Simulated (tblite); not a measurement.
Species: C7H9F2 (doublet state).
Z-matrix (Å and degrees, GFN2-xTB geometry), rows numbered from 1:
```
C 
C   1  1.4970
C   2  1.4108  1  118.92
C   3  1.3499  2  126.13  1    -2.52
F   4  1.3449  3  119.82  2  -179.48
C   2  1.4239  1  119.10  3  -177.66
C   6  1.5056  2  119.11  1     7.44
C   6  1.3562  2  122.87  1  -172.46
F   8  1.3457  6  121.40  2  -179.06
H   1  1.0920  2  110.73  3    86.28
H   1  1.0863  2  110.51  3   -33.12
H   1  1.0856  2  111.47  3  -153.50
H   3  1.0791  2  118.53  1   179.09
H   4  1.0772  3  128.55  2    -0.33
H   7  1.0863  6  110.27  2   168.56
H   7  1.0894  6  110.58  2   -72.13
H   7  1.0874  6  110.69  2    48.22
H   8  1.0763  6  127.57  2     2.43
```

Calculated harmonic vibrations of the isolated species, GFN2-xTB (tblite), most abundant isotopes, no scaling. The method is semi-empirical: single wavenumbers can be off by several per cent or more. One conformer, not necessarily the lowest. Open shells enter through the occupations alone, without spin polarisation, and single modes of such species can be off by tens of per cent.

Harmonic wavenumbers (cm⁻¹): 27.1, 62.4, 108.8, 133.0, 174.3, 204.6, 227.4, 269.1, 345.3, 364.7, 392.2, 402.4, 476.6, 520.9, 618.8, 669.5, 684.8, 827.5, 925.9, 967.9, 1009.6, 1018.4, 1036.4, 1074.4, 1116.3, 1130.6, 1226.6, 1251.0, 1278.9, 1333.2, 1387.8, 1396.3, 1408.1, 1466.6, 1475.1, 1488.3, 1499.5, 1522.6, 1580.8, 2970.0, 3008.9, 3037.0, 3050.4, 3060.1, 3063.0, 3101.3, 3112.2, 3120.7.

A = 2705, B = 803.5, C = 625.9 MHz; mass 131.067 u (most abundant isotopes); point group C1, symmetry number 1; spin multiplicity 2.

**Question.** Zero-point energy?

**Answer.** Half the sum of the wavenumbers: 30314 cm⁻¹ = 86.67 kcal/mol.

**Question.** Give the ideal-gas entropy at 298.15 K and 1 bar in the rigid-rotor, harmonic-oscillator model (classical rotation).

**Answer.** Translation 40.55, rotation 29.85, vibration 32.34, spin (R ln 2) 1.38: S = 104.1 cal/(mol K).

**Question.** And Cp and H(298.15 K) − H(0)?

**Answer.** Cp = 39.12 cal/(mol K), of which vibrations give 31.18 (their classical limit is 48 R = 95.4); H(298.15 K) − H(0) = 7.29 kcal/mol without the zero-point energy, 4.92 from vibrations.

**Question.** How do the functions run with temperature in this model?

**Answer.** 
| T (K) | S (cal/(mol K)) | Cp (cal/(mol K)) | H − H(0) (kcal/mol) | G − H(0) (kcal/mol) | ln q(vib) |
| --- | --- | --- | --- | --- | --- |
| 100 | 73.3 | 19.9 | 1.37 | -5.96 | 2.27 |
| 200 | 90.4 | 30.1 | 3.89 | -14.19 | 5.19 |
| 300 | 104.4 | 39.3 | 7.36 | -23.95 | 8.02 |
| 500 | 128.5 | 55.7 | 16.94 | -47.29 | 13.41 |
| 800 | 158.5 | 71.8 | 36.29 | -90.49 | 20.86 |
| 1000 | 175.3 | 78.8 | 51.39 | -123.91 | 25.39 |

q(vib) and H(0) count from the zero-point level.

**Question.** Blend soft modes into free rotors: weight 1/[1 + (100 cm⁻¹/ν̃)⁴] for the oscillator and the rest for a rotor with moment μB/(μ + B), μ = h/(8π²ν), B = 10⁻⁴⁴ kg m². What vibrational entropy results?

**Answer.** 29.28 cal/(mol K) in place of 32.34, which changes −T·S at 298.15 K by +0.91 kcal/mol.

**Question.** What must be added to the electronic energy to get the Gibbs energy at 298.15 K and 1 bar?

**Answer.** ZPE + [H(298.15 K) − H(0)] − T·S = 86.67 + 7.29 − 31.04 = 62.92 kcal/mol.

Hindered rotation and anharmonicity are outside this model. Other conformers, if any are populated, would add a mixing term that is left out. The structure is chiral; the term R ln 2 for an equal mix with its mirror image is left out.

Cost: the GFN2-xTB harmonic vibrations run behind this (18 atoms in its input) needed 0.96 s of wall time on one thread of Arm Neoverse N1. The host was shared with other jobs, which can slow a run.
